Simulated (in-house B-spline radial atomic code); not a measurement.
Inner levels of berkelium as electrons are removed. A shift is the extra binding of the orbital against the neutral atom ([Rn] 5f5/2(6) 5f7/2(3) 7s2). The density at the nucleus is averaged over the nuclear charge. Computed with a B-spline radial code for spherical atoms: Dirac-Hartree-Fock, jj configuration that fills j = l - 1/2 first, finite nuclei.

A number in brackets counts the electrons of a j subshell.

| ion | configuration | shift of 4d3/2 (eV) | shift of 3d5/2 (eV) | shift of 2p3/2 (eV) | radius of 4d3/2 (bohr) | radius of 3d5/2 (bohr) | radius of 2p3/2 (bohr) | Σ<r²> (bohr²) | change of density at nucleus (bohr⁻³) |
| --- | --- | --- | --- | --- | --- | --- | --- | --- | --- |
| Bk34+ | [Kr] 4d10 4f14 5s2 5p1/2(1) | 998.61 | 1046.04 | 1070.44 | 0.31654 | 0.13149 | 0.052705 | 5.0498 | 3279.49 |
| Bk35+ | [Kr] 4d10 4f14 5s2 | ? | ? | ? | ? | ? | ? | ? | ? |
| Bk36+ | [Kr] 4d10 4f14 5s1 | 1095.45 | 1151.34 | 1181.25 | 0.31525 | 0.13142 | 0.052698 | 4.3024 | -10057.8 |
| Bk37+ | [Kr] 4d10 4f14 | 1144.91 | 1204.95 | 1237.47 | 0.31463 | 0.13139 | 0.052694 | 3.9453 | -22760.8 |
| Bk38+ | [Kr] 4d10 4f5/2(6) 4f7/2(7) | 1214.23 | 1285.24 | 1318.56 | 0.31278 | 0.1313 | 0.052696 | 3.7859 | -22031.5 |
| Bk39+ | [Kr] 4d10 4f5/2(6) 4f7/2(6) | 1284.44 | 1366.88 | 1401.12 | 0.31094 | 0.1312 | 0.052698 | 3.6321 | -21273.7 |
| Bk40+ | [Kr] 4d10 4f5/2(6) 4f7/2(5) | ? | ? | ? | ? | ? | ? | ? | ? |
| Bk41+ | [Kr] 4d10 4f5/2(6) 4f7/2(4) | 1427.53 | 1534.16 | 1570.64 | 0.30728 | 0.131 | 0.052702 | 3.34 | -19672 |
| Bk42+ | [Kr] 4d10 4f5/2(6) 4f7/2(3) | 1500.4 | 1619.79 | 1657.58 | 0.30545 | 0.13089 | 0.052704 | 3.2011 | -18828.3 |
| Bk43+ | [Kr] 4d10 4f5/2(6) 4f7/2(2) | 1574.13 | 1706.73 | 1745.98 | 0.30364 | 0.13077 | 0.052706 | 3.0668 | -17956 |
| Bk44+ | [Kr] 4d10 4f5/2(6) 4f7/2(1) | 1648.73 | 1794.97 | 1835.83 | 0.30184 | 0.13066 | 0.052708 | 2.9369 | -17055 |
| Bk45+ | [Kr] 4d10 4f5/2(6) | ? | ? | ? | ? | ? | ? | ? | ? |
| Bk46+ | [Kr] 4d10 4f5/2(5) | 1796.99 | 1978.65 | 2021.37 | 0.29838 | 0.13044 | 0.052712 | 2.6911 | -15120.8 |
| Bk47+ | [Kr] 4d10 4f5/2(4) | 1870.64 | 2074.17 | 2117.09 | 0.29672 | 0.13035 | 0.052715 | 2.5749 | -14086.5 |
| Bk48+ | [Kr] 4d10 4f5/2(3) | 1945.13 | 2171.04 | 2214.28 | 0.29508 | 0.13025 | 0.052717 | 2.4622 | -13022.8 |
| Bk49+ | [Kr] 4d10 4f5/2(2) | 2020.46 | 2269.28 | 2312.94 | 0.29345 | 0.13015 | 0.052719 | 2.3528 | -11929.1 |

Fill in the row of Bk35+.

shift of 4d3/2 (eV): 1046.41; shift of 3d5/2 (eV): 1098.28; shift of 2p3/2 (eV): 1125.65; radius of 4d3/2 (bohr): 0.31586; radius of 3d5/2 (bohr): 0.13145; radius of 2p3/2 (bohr): 0.052701; Σ<r²> (bohr²): 4.6668; change of density at nucleus (bohr⁻³): 2291.46.

Fill in the row of Bk40+.

shift of 4d3/2 (eV): 1355.55; shift of 3d5/2 (eV): 1449.85; shift of 2p3/2 (eV): 1485.15; radius of 4d3/2 (bohr): 0.30911; radius of 3d5/2 (bohr): 0.1311; radius of 2p3/2 (bohr): 0.0527; Σ<r²> (bohr²): 3.4835; change of density at nucleus (bohr⁻³): -20487.1.

Fill in the row of Bk45+.

shift of 4d3/2 (eV): 1724.18; shift of 3d5/2 (eV): 1884.51; shift of 2p3/2 (eV): 1927.12; radius of 4d3/2 (bohr): 0.30004; radius of 3d5/2 (bohr): 0.13053; radius of 2p3/2 (bohr): 0.05271; Σ<r²> (bohr²): 2.811; change of density at nucleus (bohr⁻³): -16125.4.

Run times: 17 timed runs behind this took 0.42 to 2.5 s of wall time each (median 0.83 s), on one thread (processor not recorded).
